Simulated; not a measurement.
Values are calculated unless marked as measured or tabulated.
Species: the gadolinium ion Gd2+. Configuration: [Xe] 4f7 5d0.75 6s0.25 (fractional occupations, a model configuration). Level of theory: scalar-relativistic Kohn-Sham, PBE, spin-unpolarised, spherical densities, point nucleus (a radial shooting solver on a logarithmic mesh with Libxc functionals).

Unscreened Slater integrals over Kohn-Sham orbitals (cm^-1). Empty in this configuration: 6p.

integral    value
F0(6s,6s)   58312
F0(6s,5d)   66359
G2(6s,5d)   20110
F0(6s,4f)   75657
G3(6s,4f)  3147.1
F0(6s,5p)   71626
G1(6s,5p)  6143.0
F0(6s,6p)   51953
G1(6s,6p)   32564
F0(5d,5d)   84672
F2(5d,5d)   43741
F4(5d,5d)   28703
F0(5d,4f)  108670
F2(5d,4f)   27041
F4(5d,4f)   13269
G1(5d,4f)   13555
G3(5d,4f)   10627
G5(5d,4f)  8008.3
F0(5d,5p)   99368
F2(5d,5p)   46867
G1(5d,5p)   54134
G3(5d,5p)   33282
F0(5d,6p)   56696
F2(5d,6p)   21488
G1(5d,6p)   12443
G3(5d,6p)  9690.0
F0(4f,4f)  238490
F2(4f,4f)  111680
F4(4f,4f)   69738
F6(4f,4f)   50079
F0(4f,5p)  152580
F2(4f,5p)   53207
G2(4f,5p)   28478
G4(4f,5p)   21815
F0(4f,6p)   62721
F2(4f,6p)  8345.9
G2(4f,6p)  2269.5
G4(4f,6p)  2048.4
F0(5p,5p)  127670
F2(5p,5p)   68814
F0(5p,6p)   59971
F2(5p,6p)   14773
G0(5p,6p)  2916.3
G2(5p,6p)  3946.8
F0(6p,6p)   47724
F2(6p,6p)   26266

Derived for the open shells (J is the average intra-shell exchange parameter used in DFT+U). 4f: F4/F2 = 0.624, F6/F2 = 0.448, J = (286 F2 + 195 F4 + 250 F6)/6435 = 9022 cm^-1. 5d: Racah B = F2/49 - 5 F4/441 = 567.2 cm^-1, C = 35 F4/441 = 2278 cm^-1, C/B = 4.02, F4/F2 = 0.656, J = (F2 + F4)/14 = 5175 cm^-1.

Run time: the calculation behind this took 0.22 s (wall time) on one thread (processor not recorded).
